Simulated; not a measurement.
Molecular dynamics of H$_{19}$C$_{2}$NO$_{8}$

Input file:

```yaml
accuracy: low
crystal:
  lattice:
    - [6.651661, 0.0, 0.0]
    - [0.0, 6.651661, 0.0]
    - [0.0, 0.0, 6.651661]
  atoms:
    - { symbol: O, position: [0.86571965, 0.59347461, 0.85535119] }
    - { symbol: H, position: [1.01236897, 0.59292268, 0.86764091] }
    - { symbol: H, position: [0.84055995, 0.73076123, 0.80748446] }
    - { symbol: O, position: [0.46729852, 0.75829699, 0.49268684] }
    - { symbol: H, position: [0.45801861, 0.86019435, 0.60122462] }
    - { symbol: H, position: [0.59916758, 0.78073783, 0.43150351] }
    - { symbol: O, position: [0.00073196, -0.03577343, 0.64404885] }
    - { symbol: H, position: [0.02196723, 0.09281996, 0.57029115] }
    - { symbol: H, position: [-0.02981637, -0.12891848, 0.53111516] }
    - { symbol: O, position: [0.13963452, 0.90279237, 0.05231798] }
    - { symbol: H, position: [0.22698909, 0.95977415, 0.15505053] }
    - { symbol: H, position: [0.19286582, 0.95373762, -0.07659534] }
    - { symbol: O, position: [0.87701306, 0.69840778, 0.34390149] }
    - { symbol: H, position: [0.94120319, 0.74391651, 0.21972722] }
    - { symbol: H, position: [0.93165415, 0.56480468, 0.37003035] }
    - { symbol: O, position: [0.75123984, 0.07413723, 0.08595847] }
    - { symbol: H, position: [0.76416127, 0.20229232, 0.15995188] }
    - { symbol: H, position: [0.89108415, 0.03332886, 0.05901658] }
    - { symbol: O, position: [0.60123278, 0.37974561, 0.60285891] }
    - { symbol: H, position: [0.7124282, 0.42406412, 0.68932554] }
    - { symbol: H, position: [0.53143501, 0.50836641, 0.57304723] }
    - { symbol: O, position: [0.45471549, 0.04977773, 0.79428412] }
    - { symbol: H, position: [0.56655262, 0.0477005, 0.8923876] }
    - { symbol: H, position: [0.48993887, 0.16992158, 0.71151708] }
    - { symbol: C, position: [0.39576531, 0.47274636, 0.11373696] }
    - { symbol: C, position: [0.2520965, 0.37867559, 0.24788474] }
    - { symbol: "N", position: [0.13295418, 0.30574521, 0.35384027] }
    - { symbol: H, position: [0.40716359, 0.38764949, -0.02772991] }
    - { symbol: H, position: [0.34603895, 0.62758343, 0.08226685] }
    - { symbol: H, position: [0.54398382, 0.48077424, 0.18590937] }
basis:
  ecutwfc: 420.0
kpoints:
  mp_grid: { grid: [1, 1, 1] }
hamiltonian:
  xc: pbe
scf:
  occupations: { method: fermi_dirac, width: 0.05 }
  lower_state_search: "off"
md:
  timestep: 0.5
  n_steps: 300
  ensemble: nvt_langevin
  temperature: 1000.0
  initial_velocities: maxwell_boltzmann
  seed: 28197
  friction: 0.02
```

Run as:

```bash
$ dft run input.yaml --threads 1 --pin off --max-ram 3072MiB --backend cpu --events-out ev --progress --plain --runs-dir out
```

It starts from a partly relaxed structure (largest force component 0.81 eV/Å).

Output, in part (step lines):

```
md step     0: t =     0.00 fs  T =   966.7 K  F+E_penalty+E_count = -5730.20543590 eV  E_kin = 3.748540 eV  (9 SCF iters)
md step     1: t =     0.50 fs  T =   944.8 K  F+E_penalty+E_count = -5730.08682522 eV  E_kin = 3.663689 eV  (9 SCF iters)
md step     2: t =     1.00 fs  T =   860.7 K  F+E_penalty+E_count = -5729.80003420 eV  E_kin = 3.337668 eV  (9 SCF iters)
md step     3: t =     1.50 fs  T =   762.2 K  F+E_penalty+E_count = -5729.45537543 eV  E_kin = 2.955738 eV  (9 SCF iters)
md step     4: t =     2.00 fs  T =   706.7 K  F+E_penalty+E_count = -5729.16834344 eV  E_kin = 2.740515 eV  (8 SCF iters)
md step     5: t =     2.50 fs  T =   660.4 K  F+E_penalty+E_count = -5729.01558466 eV  E_kin = 2.560831 eV  (7 SCF iters)
md step     6: t =     3.00 fs  T =   696.1 K  F+E_penalty+E_count = -5729.01239535 eV  E_kin = 2.699515 eV  (6 SCF iters)
md step     7: t =     3.50 fs  T =   730.8 K  F+E_penalty+E_count = -5729.11036287 eV  E_kin = 2.833769 eV  (7 SCF iters)
[... lines left out ...]
md step   300: t =   150.00 fs  T =   823.1 K  F+E_penalty+E_count = -5726.46755395 eV  E_kin = 3.191852 eV  (9 SCF iters)
```

The steps, from the saved trajectory:

```csv
time (fs),T (K),potential energy less start (eV)
0.0,967,0.000
5.0,865,0.859
10.0,711,1.501
15.0,755,1.835
20.0,635,2.576
25.0,546,2.887
30.0,810,2.857
35.0,801,2.471
40.0,911,2.512
45.0,915,2.549
50.0,976,2.710
55.0,935,2.828
60.0,1020,2.844
65.0,976,3.315
70.0,1176,2.858
75.0,1072,3.324
80.0,1002,3.848
85.0,922,3.935
90.0,1144,3.453
95.0,956,3.697
100.0,958,3.989
105.0,1028,3.953
110.0,1012,3.945
115.0,831,4.888
120.0,991,4.733
125.0,1015,4.405
130.0,1093,4.546
135.0,1145,3.683
140.0,1290,3.002
145.0,962,3.442
150.0,823,3.738
```

All steps were run. A run of 0.15 ps of so small a system gives no equilibrium averages. Limits of this set-up: coarse k mesh, low accuracy level.

Mean squared displacements from the first frame to the last, about the centre of mass: O 0.56 Å², H 1.86 Å², C 0.19 Å², N 0.29 Å².

Last frame:

```xyz
30
Lattice="6.6517 0.0000 0.0000 0.0000 6.6517 0.0000 0.0000 0.0000 6.6517" Properties=species:S:1:pos:R:3
O 5.746 4.536 5.502
H 5.993 3.889 4.768
H 6.082 5.363 4.990
O 2.855 4.633 3.257
H 2.984 5.401 3.909
H 3.769 4.290 3.370
O -0.038 0.926 4.568
H 0.548 1.125 5.375
H 0.389 1.214 3.770
O 1.104 5.906 0.056
H 0.905 6.492 0.788
H 2.069 6.128 0.033
O 5.898 4.315 2.072
H 6.119 4.727 1.206
H 6.116 3.264 1.930
O 4.234 -0.337 1.013
H 4.211 -0.662 1.914
H 4.633 -1.172 0.562
O 4.604 2.172 3.958
H 5.386 1.974 4.340
H 4.179 2.837 4.646
O 3.184 0.348 5.117
H 3.545 0.388 6.093
H 3.886 0.764 4.588
C 2.655 2.636 0.533
C 1.638 1.913 1.413
N 0.621 1.578 1.902
H 3.400 2.333 1.394
H 2.886 1.964 -0.246
H 2.458 3.712 0.566
```

The run took 6.7 min on 1 thread of Arm Neoverse V2 (shared host), peak memory 0.37 GiB.
